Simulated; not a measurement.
Basis-set series for CH₃F₃NNb (`C[N]=[Nb]([F])([F])[F]`). Total charge 0; spin multiplicity 1. Nb takes the def2 core potential. Geometry: relaxed with PBE0-D4/def2-TZVP.

```tsv
functional	basis	functions	energy (Eh)	HOMO (eV)	LUMO (eV)
PBE0-D4	def2-SVP	116	-450.69684	-8.12	-1.35
PBE0-D4	def2-TZVPP	253	-451.18976	-8.14	-1.37
ωB97M-V	def2-SVP	116	-450.88411	-10.37	0.82
ωB97M-V	def2-TZVPP	253	-451.38941	-10.39	0.65
```

(1) Give the rows for def2-QZVPP. (An estimate is asked.)

Results:

(1) The program gave:
```json
{"functional": "PBE0-D4", "basis": "def2-QZVPP", "functions": "456", "energy (Eh)": "-451.21439", "HOMO (eV)": "-8.15", "LUMO (eV)": "-1.38"}
{"functional": "ωB97M-V", "basis": "def2-QZVPP", "functions": "456", "energy (Eh)": "-451.41297", "HOMO (eV)": "-10.41", "LUMO (eV)": "0.40"}
```

Positive LUMOs are unbound and depend on the basis.

Wall times of runs on this molecule (9 atoms): PBE0-D4/def2-SVP single point, 2.7 s; PBE0-D4/def2-TZVP vibrational analysis, 5.6 min. They ran on 4 threads of Intel Xeon at 2.5 GHz. The hosts were shared, and the program was a development build.
